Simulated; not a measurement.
Rn II, configuration [Hg] 6p5 (the NIST ground configuration).

Calculated with a radial shooting solver on a logarithmic mesh with Libxc functionals: Dirac Kohn-Sham, exchange-only LDA, spin-unpolarised, spherical densities, finite nucleus; open shells fill j = l - 1/2 first; Fermi nuclear charge, rms radius 5.6915 fm.

Energy parts (hartree):
part                   energy
total             -23590.2759
kinetic            27943.9721
electron-nucleus  -60093.6629
Hartree             8961.8814
exchange            -402.4666

Orbitals (lengths in bohr, moments of r in powers of bohr; <r^-3> diverges for s and p1/2):
orbital  occ.  eigenvalue (hartree)   <1/r>  <r^-3>      <r^2>      <r>
1s1/2       2             -3611.958   109.1       -  0.0003158  0.01506
2s1/2       2             -657.4060   27.21       -   0.004703  0.06257
2p1/2       2             -633.0747   27.19       -   0.003280  0.05104
2p3/2       4             -532.1068   21.08   27690   0.004454  0.06047
3s1/2       2             -161.3847   9.958       -    0.03043   0.1627
3p1/2       2             -150.2310   9.878       -    0.02750   0.1533
3p3/2       4             -127.4007   8.269    6666    0.03374   0.1704
3d3/2       4             -109.0823   8.174    1178    0.02555   0.1475
3d5/2       6             -104.2980   7.828   940.1    0.02723   0.1527
4s1/2       2             -38.63217   4.252       -     0.1439   0.3568
4p1/2       2             -33.70125   4.146       -     0.1448   0.3564
4p3/2       4             -27.95370   3.587    1688     0.1745   0.3919
4d3/2       4             -19.91941   3.400   274.7     0.1779   0.3926
4d5/2       6             -18.84835   3.278   213.8     0.1878   0.4037
4f5/2       6              -8.34896   2.974   49.66     0.1939   0.4045
4f7/2       8              -8.09017   2.928   46.83     0.1994   0.4104
5s1/2       2              -7.64894   1.825       -     0.6628   0.7694
5p1/2       2              -5.85411   1.709       -     0.7400   0.8110
5p3/2       4              -4.64391   1.503   352.0     0.9033   0.8960
5d3/2       4              -2.06685   1.249   42.77      1.283    1.058
5d5/2       6              -1.90368   1.203   32.61      1.371    1.094
6s1/2       2              -1.07649  0.7081       -      3.822    1.845
6p1/2       2              -0.64769  0.5975       -      5.309    2.164
6p3/2       3              -0.50331  0.5166   39.98      6.906    2.466

The highest occupied level is 6p3/2 at -13.696 eV. The electron density at the nucleus is 3.744e+06 e/bohr^3. The density falls to 0.001 e/bohr^3 at r = 4.30 bohr. Summed over all electrons, <r^2> = 65.18 bohr^2, which gives a Langevin (diamagnetic) susceptibility term of -51.6 x 10^-6 cm^3/mol.

Cost: the calculation behind this took 0.12 s of wall time on one thread (processor not recorded).
